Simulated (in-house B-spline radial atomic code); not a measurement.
Es⁶⁺. Computed with a B-spline radial atomic code. Model: all-electron spherical atom, spin shells full or empty, radial basis limit, no spin-orbit coupling, Breit or QED, empty-state partial waves extrapolated as (l+1/2)^-4, RPA, G0W0 and static COHSEX of the highest shell as one setting changes (uncorrelated shells keep exact exchange).

Without the two-electron picture change, core correlation of heavy ions comes too large.

Given: element Es; charge 6; filled core Rn; hamiltonian one-electron scalar X2C; mean-field start PBE; highest l of empty states 9; nuclear rms radius 5.8505 fm; highest mean-field shell 5f up.

Shell: 5f 7 0 (electrons up and down).

```json
{"lowest nl shells left uncorrelated": "0", "RPA correlation energy (hartree)": "-8.8399", "G0W0 level (eV)": "-98.073", "G0W0 minus most complete (meV)": "0", "COHSEX level (eV)": "-103.18", "linearised minus solved G0W0 (meV)": "-206.1"}
{"lowest nl shells left uncorrelated": "1", "RPA correlation energy (hartree)": "-8.5107", "G0W0 level (eV)": "-98.073", "G0W0 minus most complete (meV)": "0", "COHSEX level (eV)": "-103.18", "linearised minus solved G0W0 (meV)": "-206.1"}
{"lowest nl shells left uncorrelated": "2", "RPA correlation energy (hartree)": "-8.2759", "G0W0 level (eV)": "-98.073", "G0W0 minus most complete (meV)": "0.1", "COHSEX level (eV)": "-103.18", "linearised minus solved G0W0 (meV)": "-206.1"}
{"lowest nl shells left uncorrelated": "3", "RPA correlation energy (hartree)": "-7.6066", "G0W0 level (eV)": "-98.072", "G0W0 minus most complete (meV)": "0.6", "COHSEX level (eV)": "-103.18", "linearised minus solved G0W0 (meV)": "-206.1"}
{"lowest nl shells left uncorrelated": "4", "RPA correlation energy (hartree)": "-7.399", "G0W0 level (eV)": "-98.071", "G0W0 minus most complete (meV)": "1.9", "COHSEX level (eV)": "-103.18", "linearised minus solved G0W0 (meV)": "-206"}
{"lowest nl shells left uncorrelated": "5", "RPA correlation energy (hartree)": "-6.7486", "G0W0 level (eV)": "-98.065", "G0W0 minus most complete (meV)": "7.3", "COHSEX level (eV)": "-103.18", "linearised minus solved G0W0 (meV)": "-205.5"}
{"lowest nl shells left uncorrelated": "6", "RPA correlation energy (hartree)": "?", "G0W0 level (eV)": "?", "G0W0 minus most complete (meV)": "?", "COHSEX level (eV)": "?", "linearised minus solved G0W0 (meV)": "?"}
{"lowest nl shells left uncorrelated": "7", "RPA correlation energy (hartree)": "-5.4567", "G0W0 level (eV)": "-98.06", "G0W0 minus most complete (meV)": "13.2", "COHSEX level (eV)": "-103.21", "linearised minus solved G0W0 (meV)": "-205"}
{"lowest nl shells left uncorrelated": "8", "RPA correlation energy (hartree)": "-4.8803", "G0W0 level (eV)": "-98.046", "G0W0 minus most complete (meV)": "26.8", "COHSEX level (eV)": "-103.17", "linearised minus solved G0W0 (meV)": "-203.9"}
{"lowest nl shells left uncorrelated": "9", "RPA correlation energy (hartree)": "-3.8661", "G0W0 level (eV)": "-98.02", "G0W0 minus most complete (meV)": "53", "COHSEX level (eV)": "-103.1", "linearised minus solved G0W0 (meV)": "-201.1"}
{"lowest nl shells left uncorrelated": "10", "RPA correlation energy (hartree)": "-2.3961", "G0W0 level (eV)": "-97.983", "G0W0 minus most complete (meV)": "89.4", "COHSEX level (eV)": "-102.92", "linearised minus solved G0W0 (meV)": "-197.8"}
{"lowest nl shells left uncorrelated": "11", "RPA correlation energy (hartree)": "-2.2507", "G0W0 level (eV)": "-97.967", "G0W0 minus most complete (meV)": "106", "COHSEX level (eV)": "-102.88", "linearised minus solved G0W0 (meV)": "-196.2"}
{"lowest nl shells left uncorrelated": "12", "RPA correlation energy (hartree)": "?", "G0W0 level (eV)": "?", "G0W0 minus most complete (meV)": "?", "COHSEX level (eV)": "?", "linearised minus solved G0W0 (meV)": "?"}
{"lowest nl shells left uncorrelated": "13", "RPA correlation energy (hartree)": "-0.86315", "G0W0 level (eV)": "-98.099", "G0W0 minus most complete (meV)": "-25.8", "COHSEX level (eV)": "-102.79", "linearised minus solved G0W0 (meV)": "-229.3"}
{"lowest nl shells left uncorrelated": "14", "RPA correlation energy (hartree)": "-0.71624", "G0W0 level (eV)": "-98.129", "G0W0 minus most complete (meV)": "-56", "COHSEX level (eV)": "-102.63", "linearised minus solved G0W0 (meV)": "-251.2"}
{"lowest nl shells left uncorrelated": "15", "RPA correlation energy (hartree)": "-0.24071", "G0W0 level (eV)": "-99.067", "G0W0 minus most complete (meV)": "-994.7", "COHSEX level (eV)": "-101.58", "linearised minus solved G0W0 (meV)": "-28.6"}
```

Q: What follows for lowest nl shells left uncorrelated = 12?

A: RPA correlation energy -1.7827 hartree; G0W0 level -97.931 eV; G0W0 minus most complete 141.4 meV; COHSEX level -102.75 eV; linearised minus solved G0W0 -196.4 meV.

Q: What follows for lowest nl shells left uncorrelated = 6?

A: RPA correlation energy -5.6462 hartree; G0W0 level -98.063 eV; G0W0 minus most complete 9.3 meV; COHSEX level -103.22 eV; linearised minus solved G0W0 -205.3 meV.

Cost: 16 timed runs behind this needed 1.5 to 11 s of wall time each (median 5.4 s), on one thread of Arm Neoverse V1. The hosts were shared with other jobs, which can slow a run.
